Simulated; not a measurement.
`O=CC(O)[SiH3]` + `C[Si](S)(Cl)Cl` → `C[Si]([SiH3])(Cl)Cl` + `O=CC(O)S`  (formal exchange of groups at the Si–C bond)

Gas-phase electronic energies from the program, PBE0-D4/def2-TZVP geometries. CCSD(T)/CBS is the MP2 limit (def2-TZVPP, def2-QZVPP) plus CCSD(T) − MP2 in def2-TZVPP, frozen cores. Each species was taken in one conformer, which may not be the lowest.

`O=CC(O)[SiH3]`:

Z-matrix (Å, degrees):
```
C
C 1 1.484
Si 1 1.918 2 110.6
O 1 1.399 2 111.7 3 -121.0
H 1 1.102 2 107.6 3 116.4
O 2 1.207 1 121.5 3 114.8
H 2 1.107 1 116.8 3 -64.5
H 3 1.481 1 107.5 2 179.7
H 3 1.488 1 109.9 2 60.3
H 3 1.483 1 108.7 2 -60.3
H 4 0.971 1 105.2 2 3.0
```

`C[Si](S)(Cl)Cl`:

```xyz
9

C     0.395   -0.304    1.111
Si   -0.022    0.527   -0.484
S    -1.757   -0.235   -1.437
Cl   -0.440    2.502   -0.161
Cl    1.604    0.389   -1.726
H    -0.443   -0.217    1.806
H     0.604   -1.363    0.942
H     1.279    0.158    1.556
H    -1.219   -1.457   -1.606
```

`C[Si]([SiH3])(Cl)Cl`:

Cartesian coordinates in Å:
```
C -0.165 0.050 1.761
Si 0.563 -0.457 0.133
Si -0.456 0.448 -1.765
Cl 2.550 0.091 0.106
Cl 0.467 -2.510 -0.015
H -0.103 1.134 1.881
H -1.214 -0.252 1.816
H 0.380 -0.424 2.580
H -1.886 0.039 -1.804
H 0.240 -0.051 -2.978
H -0.374 1.932 -1.714
```

`O=CC(O)S`:

Z-matrix (Å, degrees):
```
C
C 1 1.506
S 1 1.839 2 104.2
O 1 1.372 2 111.7 3 -125.7
H 1 1.095 2 110.7 3 110.0
O 2 1.203 1 120.7 3 111.9
H 2 1.103 1 116.6 3 -65.2
H 3 1.344 1 95.7 2 -56.4
H 4 0.971 1 105.9 2 16.4
```

| species | HF/CBS(def2) energy (Eh) |
| --- | --- |
| `O=CC(O)[SiH3]` | -517.99128 |
| `C[Si](S)(Cl)Cl` | -1645.93938 |
| `C[Si]([SiH3])(Cl)Cl` | -1538.46195 |
| `O=CC(O)S` | -625.43288 |

Q: Work out ΔE.

A: ΔE = (-1538.46195) + (-625.43288) − (-517.99128) − (-1645.93938) = 0.03583 Eh = +94.1 kJ/mol. CCSD(T)/CBS gives +90.7 kJ/mol.

Largest T1 diagnostic among the species: 0.015.

From PBE to PBE0 (25 % exact exchange), in def2-TZVPP and without D4, ΔE moves by +5.8 kJ/mol. Leaving LDA and LC-ωPBE aside and taking each functional with its dispersion term where it has one, the values, not all of them listed here, spread over 17.8 kJ/mol, from PBE-D4 to ωB97M-V. At CCSD(T), def2-SVP lies −13.0 kJ/mol from the extrapolated value and def2-TZVPP −2.4 kJ/mol.

Wall-clock times of runs on species here (9 to 11 atoms): LC-wPBE/def2-TZVPP single point (3 runs), 2.3 to 3.7 s each; PBE0-D4/def2-TZVPP single point (4 runs), 2.2 to 4.7 s each; B97M-V/def2-TZVPP single point (4 runs), 6 to 11 s each; wB97M-V/def2-TZVPP single point (4 runs), 8 to 16 s each; PBE0-D4/def2-TZVP relaxation (4 runs), 24 to 40 s each; PBE0-D4/def2-TZVP vibrational analysis (4 runs), 1.9 to 3.2 min each. They ran on 2 to 4 threads of various Arm Neoverse and Intel Xeon processors (where recorded). Some hosts were shared, and the program was a development build.
